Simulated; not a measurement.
Consider the ligand exchange at the Si–C bond: `O[SiH2]CBr` + `FBS` → `O[SiH2]SBF` + `CBr`.

Program: an electronic-structure code. Geometries: PBE0-D4/def2-TZVP. ΔE: electronic, gas phase. CBS: MP2 limit from def2 TZ/QZ plus the TZ coupled-cluster correction, frozen cores. This one scheme is used for every species. Functionals use def2-TZVPP. For Br outer-core shells are correlated without core-valence functions, which leaves a few kJ/mol of doubt a bond. Scalar relativity is left out up to krypton. Each species was taken in one conformer, which may not be the lowest.

`O[SiH2]CBr`:

Cartesian coordinates in Å:
```
O 0.806 -1.659 0.627
Si 0.069 -0.626 -0.426
C -0.416 0.980 0.416
Br -1.324 2.046 -0.938
H 1.748 -1.563 0.772
H -1.162 -1.301 -0.891
H 0.967 -0.290 -1.561
H -1.119 0.843 1.236
H 0.431 1.570 0.764
```

`FBS`:

Z-matrix (Å, degrees):
```
B
F 1 1.322
S 1 1.794 2 117.9
H 1 1.194 2 119.5 3 -180.0
H 3 1.342 1 94.9 2 180.0
```

`O[SiH2]SBF`:

Cartesian coordinates in Å:
```
O 0.848 1.728 -0.065
Si -0.504 0.951 0.438
S -0.122 -1.075 1.042
B 0.161 -1.768 -0.598
F 0.492 -3.044 -0.689
H 1.593 1.778 0.536
H -1.429 0.983 -0.712
H -1.093 1.576 1.648
H 0.054 -1.128 -1.601
```

`CBr`:

```xyz
5

C    -0.175   -0.059   -0.019
Br    1.647    0.556    0.180
H    -0.147   -1.120   -0.248
H    -0.631    0.501   -0.830
H    -0.694    0.123    0.917
```

| species | PBE0-D4 energy (Eh) |
| --- | --- |
| `O[SiH2]CBr` | -2979.55045 |
| `FBS` | -523.96183 |
| `O[SiH2]SBF` | -889.80357 |
| `CBr` | -2613.73439 |

Work out ΔE.

ΔE = (-889.80357) + (-2613.73439) − (-2979.55045) − (-523.96183) = -0.02568 Eh = -67.4 kJ/mol. CCSD(T)/CBS gives -63.1 kJ/mol.

Largest T1 diagnostic among the species: 0.014.

Wall-clock times of runs on species here (5 to 9 atoms): PBE0-D4/def2-TZVPP single point (4 runs), 0.65 to 2.3 s each; PBE0-D4/def2-TZVP relaxation (4 runs), 3.8 to 21 s each; CCSD(T)/def2-TZVPP single point (4 runs), 4.3 to 38 s each; PBE0-D4/def2-TZVP vibrational analysis (3 runs), 15 to 96 s each. They ran on 2 to 4 threads of Intel Xeon 6975P-C (where recorded). Some hosts were shared, and the program was a development build.
